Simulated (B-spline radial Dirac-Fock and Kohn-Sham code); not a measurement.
## Ionisation cross sections of Tl⁺ by electron impact

System: Tl⁺, 1s2 2s2 2p6 3s2 3p6 3d10 4s2 4p6 4d10 4f14 5s2 5p6 5d10 6s2.

Calculated with a radial finite-basis atomic code, using the relativistic binary-encounter-Bethe (RBEB) model with Dirac-Fock orbital kinetic energies; direct ionisation only. For shells bound by less than 100 eV the term U + B of the denominator is divided by n when n is 3 or more, and by 2 for n = 1, 2 in singly charged ions. Excitation-autoionisation and multiple ionisation are left out; it is a semi-empirical estimate, least reliable for totals near the maximum.

Orbital inputs (open shells are filled statistically over j, and the NIST value is set on the highest orbital of the configuration average):

```tsv
subshell	N	B (eV)	source of B	U (eV)
1s	2	86108.9	Dirac-Fock −ε	120181.0
2s	2	15486.3	Dirac-Fock −ε	28833.0
2p1/2	2	14836.1	Dirac-Fock −ε	28658.3
2p3/2	4	12767.1	Dirac-Fock −ε	20664.9
3s	2	3772.3	Dirac-Fock −ε	9192.9
3p1/2	2	3480.9	Dirac-Fock −ε	9027.7
3p3/2	4	3014.9	Dirac-Fock −ε	7061.5
3d3/2	4	2540.2	Dirac-Fock −ε	6867.5
3d5/2	6	2441.6	Dirac-Fock −ε	6455.9
4s	2	886.0	Dirac-Fock −ε	2986.5
4p1/2	2	759.5	Dirac-Fock −ε	2847.0
4p3/2	4	644.7	Dirac-Fock −ε	2286.2
4d3/2	4	438.4	Dirac-Fock −ε	2053.3
4d5/2	6	416.7	Dirac-Fock −ε	1933.4
4f5/2	6	148.5	Dirac-Fock −ε	1542.4
4f7/2	8	143.7	Dirac-Fock −ε	1502.5
5s	2	160.2	Dirac-Fock −ε	722.8
5p1/2	2	115.7	Dirac-Fock −ε	622.5
5p3/2	4	94.82	Dirac-Fock −ε	487.9
5d3/2	4	31.60	Dirac-Fock −ε	303.8
5d5/2	6	29.21	Dirac-Fock −ε	276.2
6s	2	20.43	NIST ionisation energy	94.66
```

| T (eV) | total (b) | K shell (b) | L shell (b) | M shell (b) | N shell (b) | O shell (b) | P shell (b) |
| --- | --- | --- | --- | --- | --- | --- | --- |
| 30 | 3.66e+07 | – | – | – | – | 2.05e+06 | 3.45e+07 |
| 40 | 9.45e+07 | – | – | – | – | 3.95e+07 | 5.50e+07 |
| 50 | 1.36e+08 | – | – | – | – | 7.07e+07 | 6.50e+07 |
| 70 | 1.78e+08 | – | – | – | – | 1.07e+08 | 7.10e+07 |
| 100 | 1.97e+08 | – | – | – | – | 1.29e+08 | 6.89e+07 |
| 150 | 1.96e+08 | – | – | – | 53200 | 1.36e+08 | 6.04e+07 |
| 200 | 1.85e+08 | – | – | – | 715000 | 1.31e+08 | 5.28e+07 |
| 300 | 1.60e+08 | – | – | – | 1.77e+06 | 1.16e+08 | 4.19e+07 |
| 500 | 1.24e+08 | – | – | – | 2.93e+06 | 9.14e+07 | 2.99e+07 |
| 1000 | 8.16e+07 | – | – | – | 4.00e+06 | 5.97e+07 | 1.79e+07 |
| 2000 | 5.07e+07 | – | – | – | 4.07e+06 | 3.63e+07 | 1.03e+07 |
| 3000 | 3.77e+07 | – | – | 2550 | 3.71e+06 | 2.66e+07 | 7.35e+06 |
| 5000 | 2.55e+07 | – | – | 13000 | 3.04e+06 | 1.77e+07 | 4.79e+06 |
| 10000 | 1.48e+07 | – | – | 22400 | 2.08e+06 | 1.00e+07 | 2.67e+06 |
| 15000 | 1.07e+07 | – | 40.2 | 23600 | 1.60e+06 | 7.18e+06 | 1.89e+06 |
| 20000 | 8.49e+06 | – | 167 | 23000 | 1.31e+06 | 5.67e+06 | 1.49e+06 |
| 30000 | 6.15e+06 | – | 335 | 20800 | 987000 | 4.08e+06 | 1.06e+06 |
| 50000 | 4.14e+06 | – | 457 | 17100 | 687000 | 2.73e+06 | 709000 |
| 100000 | 2.52e+06 | 0.347 | 487 | 12400 | 431000 | 1.65e+06 | 427000 |
| 200000 | 1.67e+06 | 2.62 | 448 | 9180 | 291000 | 1.09e+06 | 281000 |
| 300000 | 1.39e+06 | 3.83 | 425 | 7990 | 244000 | 907000 | 233000 |
| 1e+06 | 1.07e+06 | 7.21 | 424 | 6820 | 192000 | 696000 | 177000 |

On this grid the total peaks at 100 eV with 1.97 × 10⁻¹⁶ cm², about 4.9 times the lowest threshold.
